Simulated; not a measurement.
Values are calculated unless marked as measured or tabulated.
Q: The mean radii <r> (bohr) of the occupied orbitals of an atom or ion are listed with their occupations. Code: a radial shooting solver on a logarithmic mesh with Libxc functionals. Model: Dirac Kohn-Sham, PBE, spin-unpolarised, spherical densities, finite nucleus; Fermi nuclear charge, rms radius of each element as measured or else 0.836 A^(1/3) + 0.57 fm.

orbital  occ.      <r>
1s1/2       2  0.01052
2s1/2       2  0.04319
2p1/2       2  0.03386
2p3/2       4  0.04655
3s1/2       2   0.1139
3p1/2       2   0.1056
3p3/2       4   0.1282
3d3/2       4   0.1095
3d5/2       6   0.1158
4s1/2       2   0.2447
4p1/2       2   0.2404
4p3/2       4   0.2822
4d3/2       4   0.2741
4d5/2       6   0.2855
4f5/2       6   0.2655
4f7/2       8   0.2708
5s1/2       2   0.4883
5p1/2       2   0.4981
5p3/2       4   0.5824
5d3/2       4   0.6225
5d5/2       6   0.6490
6s1/2       2    1.029
6p1/2       2    1.112
5f5/2       6   0.7932
6p3/2       4    1.358
5f7/2       8   0.8138
6d3/2       4    1.839
7s1/2       1    2.514
6d5/2       1    1.958

Name the element and its charge. Open shells, if any, fill j = l - 1/2 first.

A: Z = 108, hassium, charge +2: Hs2+ in [Rn] 5f14 6d5 7s1. The 1s radius gives Z: for a bare nucleus <r> = (2 gamma + 1)/(2Z) with gamma = sqrt(1 - (Z/c)^2), 0.01033 bohr for Z = 108, and screening makes it slightly larger (0.01052 here). The occupations add up to 106, and the charge is Z minus that.

Run time: the run behind this took 0.17 s (wall time) on one thread (processor not recorded).
